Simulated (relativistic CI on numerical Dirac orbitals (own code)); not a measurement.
**Line list: Electric-dipole lines, Bh XC**

Calculated at this level of theory: Dirac-Coulomb-Breit CI, KLI orbitals optimised for each configuration, QED by a radiative potential, unscaled Slater integrals (own radial code, finite nucleus).

CI space (outside the closed core [Ne]): 3s²3p⁶, 3s²3p⁵3d, 3s3p⁶3d, 3s²3p⁵4s, 3s²3p⁵4p, 3s²3p⁵4d, 3s²3p⁵4f, 3s3p⁶4s, 3s3p⁶4p, 3p⁶3d4p, 3s3p⁶4d, 3s²3p⁵5s, 3s3p⁶4f, 3s²3p⁵5p, 3s²3p⁵5d, 3s²3p⁵5f, 3s²3p⁵5g, 3s²3p⁵6s, 3s3p⁶5s, 3s²3p⁵6p, 3s²3p⁵6d, 3s3p⁶5p, 3p⁶3d², 3p⁵3d³, 3p⁵3d²4s, 3p⁵3d²4p, 3p⁵3d²4d, 3p⁵3d²4f, 3p⁶3d4s, 3p⁵3d4s², 3p⁵3d4s4p, 3p⁵3d4s4d, 3p⁵3d4s4f. Double excitations out of closed p, d and f shells are left out; levels of such configurations are missing from the list, as are those of other unlisted configurations, and high levels can miss mixing partners. These lack a partner that the ground configuration has and come out too high: 3s²3p⁵5s, 3s²3p⁵5p, 3s²3p⁵5d, 3s²3p⁵5f, 3s²3p⁵5g.

```
λ vac (Å)               Lower                Upper   A (s⁻¹)        gf  Branching (%)
   1.3820   3s²3p⁵3d ³F°3 [4]   3s²3p⁵5f ³G4 [178]  3.85e+14  9.93e-01           65.9
   1.4436   3s²3p⁵3d ³F°4 [6]   3s²3p⁵5f ³G5 [181]  3.71e+14  1.27e+00           68.0
   1.8570      3s²3p⁶ ¹S0 [1]   3s²3p⁵4d ¹P°1 [42]  1.04e+15  1.61e+00           99.8
   1.9265    3s3p⁶3d ³D1 [12]   3s3p⁶4f ³F°2 [194]  7.51e+14  2.09e+00           60.6
   1.9274  3s²3p⁵3d ³F°2 [10]   3s²3p⁵4f ³G3 [145]  1.05e+15  4.08e+00           93.8
   1.9304   3s²3p⁵3d ³P°0 [2]    3s²3p⁵4f ³D1 [44]  5.36e+14  8.98e-01           46.6
   1.9309    3s3p⁶3d ³D2 [13]   3s3p⁶4f ³F°3 [193]  9.07e+14  3.55e+00           73.1
   1.9313   3s²3p⁵3d ³F°3 [4]    3s²3p⁵4f ³F3 [47]  2.13e+14  8.35e-01           19.1
   1.9325   3s²3p⁵3d ³P°1 [3]    3s²3p⁵4f ³D2 [46]  6.48e+14  1.81e+00           57.2
   1.9338   3s²3p⁵3d ³D°2 [5]    3s²3p⁵4f ³F3 [47]  8.33e+14  3.27e+00           74.5
   1.9339   3s²3p⁵3d ³F°3 [4]    3s²3p⁵4f ³G4 [45]  1.04e+15  5.24e+00           93.6
   1.9353   3s²3p⁵3d ³D°2 [5]    3s²3p⁵4f ³D2 [46]  3.68e+14  1.03e+00           32.6
   1.9365   3s²3p⁵3d ³P°1 [3]    3s²3p⁵4f ³D1 [44]  5.06e+14  8.53e-01           44.0
   1.9436  3s²3p⁵3d ³D°1 [11]   3s²3p⁵4f ³F2 [146]  9.00e+14  2.55e+00           82.2
   2.0431  3s²3p⁵3d ³P°2 [14]   3s²3p⁵4f ³D3 [151]  1.00e+15  4.39e+00           95.0
   2.0436    3s3p⁶3d ³D3 [16]   3s3p⁶4f ³F°4 [195]  1.01e+15  5.72e+00           82.2
   2.0447  3s²3p⁵3d ³F°3 [15]   3s²3p⁵4f ³G4 [152]  1.05e+15  5.90e+00          100.0
   2.0469   3s²3p⁵3d ³F°4 [6]    3s²3p⁵4f ³G5 [48]  1.04e+15  7.21e+00          100.0
   2.0473   3s²3p⁵3d ¹D°2 [7]    3s²3p⁵4f ¹F3 [49]  8.68e+14  3.82e+00           81.8
   2.0489    3s3p⁶3d ¹D2 [17]   3s3p⁶4f ¹F°3 [196]  9.64e+14  4.25e+00           77.0
   2.0506   3s²3p⁵3d ³D°3 [8]    3s²3p⁵4f ³F4 [50]  9.34e+14  5.30e+00           89.1
   2.0647   3s²3p⁵3d ¹P°1 [9]    3s²3p⁵4f ¹D2 [51]  8.40e+14  2.69e+00           80.6
   2.3455      3s²3p⁶ ¹S0 [1]   3s²3p⁵4s ¹P°1 [19]  2.29e+14  5.66e-01           99.7
   4.3047  3s²3p⁵4d ³F°3 [30]   3s²3p⁵5f ³G4 [178]  1.63e+14  4.07e+00           27.8
   4.3088  3s²3p⁵4d ³D°2 [31]   3s²3p⁵5f ³F3 [180]  1.29e+14  2.52e+00           22.0
   4.5181  3s²3p⁵4d ³F°4 [40]   3s²3p⁵5f ³G5 [181]  1.73e+14  5.83e+00           31.8
   4.5243  3s²3p⁵4d ³D°3 [43]   3s²3p⁵5f ³F4 [183]  1.54e+14  4.26e+00           28.2
   4.5554      3s²3p⁶ ¹S0 [1]   3s²3p⁵3d ³D°1 [11]  1.00e+14  9.38e-01           99.9
   4.5684     3p⁶3d² ¹G4 [38]    3p⁵3d³ ¹G°4 [167]  1.15e+14  3.23e+00            n/a
   4.6297   3s²3p⁵3d ¹D°2 [7]     3s3p⁶3d ¹D2 [17]  6.68e+13  1.07e+00           39.6
   4.6521   3s²3p⁵3d ³F°3 [4]     3s3p⁶3d ³D2 [13]  1.20e+14  1.94e+00           70.2
   4.6548   3s²3p⁵3d ³F°4 [6]     3s3p⁶3d ³D3 [16]  1.10e+14  2.49e+00           64.9
   4.6722   3s²3p⁵3d ³P°1 [3]     3s3p⁶3d ³D1 [12]  6.93e+13  6.80e-01           41.3
   4.7032   3s²3p⁵3d ³D°3 [8]     3s3p⁶3d ³D3 [16]  4.57e+13  1.06e+00           27.1
   4.7061   3s²3p⁵4f ³G4 [45]  3s²3p⁵5g ³H°5 [187]  2.87e+14  1.05e+01           94.0
   4.7133   3s²3p⁵4f ³F3 [47]  3s²3p⁵5g ³G°4 [188]  2.54e+14  7.62e+00           83.7
   4.7172   3s²3p⁵4f ³D2 [46]  3s²3p⁵5g ³F°3 [186]  1.62e+14  3.79e+00           46.6
   4.7882   3s²3p⁵4f ³G5 [48]  3s²3p⁵5g ³H°6 [190]  2.91e+14  1.30e+01           97.6
   4.7918  3s²3p⁵4f ³G4 [152]  3s²3p⁵5g ³H°5 [286]  2.90e+14  1.10e+01           97.5
   4.8018   3s²3p⁵4f ¹F3 [49]  3s²3p⁵5g ¹G°4 [191]  2.31e+14  7.19e+00           80.1
   4.8081   3s²3p⁵4f ³F4 [50]  3s²3p⁵5g ³G°5 [192]  2.69e+14  1.03e+01           90.8
   4.8319   3s²3p⁵4f ¹D2 [51]  3s²3p⁵5g ¹F°3 [189]  2.13e+14  5.21e+00           78.0
   11.629   3s²3p⁵4p ³D2 [21]   3s²3p⁵4d ³F°3 [30]  1.83e+13  2.59e+00           95.6
   11.986  3s²3p⁵4s ³P°2 [18]    3s²3p⁵4p ³D3 [24]  1.81e+13  2.73e+00           24.1
   13.754      3s²3p⁶ ¹S0 [1]    3s²3p⁵3d ¹P°1 [9]  6.66e+12  5.67e-01          100.0
```

Terms are leading LS components. Brackets give the number of a level in order of energy, since labels repeat. The list gives strong lines, with weight on those to low levels, without lines whose two gauges differ by over a factor of 2.5, among the lowest 400 of 2050 levels, so that lines to higher ones, which can be the strongest, are missing. Levels whose partners in the same complex of configurations lie outside the list can be far off, and so can their lines. Rates are taken at the computed energies, electric ones in the length gauge.

At this charge energies of transitions that change n are usually good to better than 1 %, and those within a shell (Δn = 0) to a few per cent.

LS names give the leading component of a level, which can be under half, so a name can repeat, a term be missing and a line seem to break the LS rules.

Run time: the run behind this took 3.1 s (wall time) on one thread of AMD EPYC 9R45 (Zen 5). The host was shared with other jobs.
